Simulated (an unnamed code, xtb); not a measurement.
**C5H3BrOS: 10 structures ranked**

10 gas-phase structures of C5H3BrOS, from a drawn sample of its isomers (lower ones may exist). Each was relaxed with GFN2-xTB; where two conformers were screened, the lower at r2SCAN-D4/def2-SVP is listed:

A. `O=C1C=C(Br)C(=S)C1`, a singlet
B. `O=C(Br)c1cccs1`, a singlet
C. `O=C(Br)c1ccsc1`, a singlet
D. `O=C1C=CC=C(Br)S1`, a singlet
E. `O=Cc1cc(Br)cs1`, a singlet
F. `O=Cc1ccc(Br)s1`, a singlet
G. `O=C1C=CSC(Br)=C1`, a singlet
H. `O=C1C=CSC=C1Br`, a singlet
I. `S=C1C=COC=C1Br`, a singlet
J. `S=C1C=COC(Br)=C1`, a singlet

Q: Estimate their order in r2SCAN-D4/def2-SVP energy at these geometries, lowest first.

A: Calculated order at r2SCAN-D4/def2-SVP: B (0.0), C (0.7), D (11.5), E (13.8), F (14.8), H (17.4), G (18.5), A (21.3), J (25.8), I (26.5) kcal/mol. Less than 1 kcal/mol parts B and C; E and F; J and I, so the order within those pairs means little.

Energies above the lowest of each column, in kcal/mol; the last columns are at PBE0-D3(BJ)/def2-SVP geometries and were run for some of them only (a dash: not run or not comparable):

```
structure  GFN2-xTB  HF/STO-3G  r2SCAN-D4/def2-SVP  PBE0-D3(BJ)/def2-SVP  CCSD(T)/def2-SVP + ΔMP2/def2-TZVPP
        B       0.0        1.7                 0.0                   0.0                                 0.3
        C       0.1        0.0                 0.7                   0.3                                 0.0
        D      10.5       13.2                11.5                  11.8                                13.1
        E      13.0        5.5                13.8                  12.1                                   –
        F      15.0        6.0                14.8                  13.1                                   –
        H      16.2       12.9                17.4                  16.2                                   –
        G      18.5       13.2                18.5                     –                                   –
        A      17.7       19.1                21.3                     –                                   –
        J       9.5       24.2                25.8                     –                                   –
        I      10.6       26.3                26.5                     –                                   –
```

CCSD(T)/def2-SVP + ΔMP2/def2-TZVPP has B and C within 1 kcal/mol of each other at the bottom, and every level picks one of them. CCSD(T)/def2-SVP + ΔMP2/def2-TZVPP orders those it was run on as C (0.0), B (0.3), D (13.1) kcal/mol. Less than 1 kcal/mol parts C and B, so the order within that pair means little. Flexible structures stand in one conformer each, not always the lowest. Frequencies (GFN2-xTB) were run for B, C, D alone. ΔMP2 is the change of the MP2 energy from the smaller to the larger basis.

Over these structures GFN2-xTB departs from r2SCAN-D4/def2-SVP by 4.9 kcal/mol on average once a common shift is removed. The r2SCAN-D4/def2-SVP energy: about 3.9 s on a shared host (unnamed code, xtb 6.7.1).

Hardware used for the timed runs behind this: 4 threads of Arm Neoverse N1. The machines were shared with other jobs. The unnamed code was a development build.
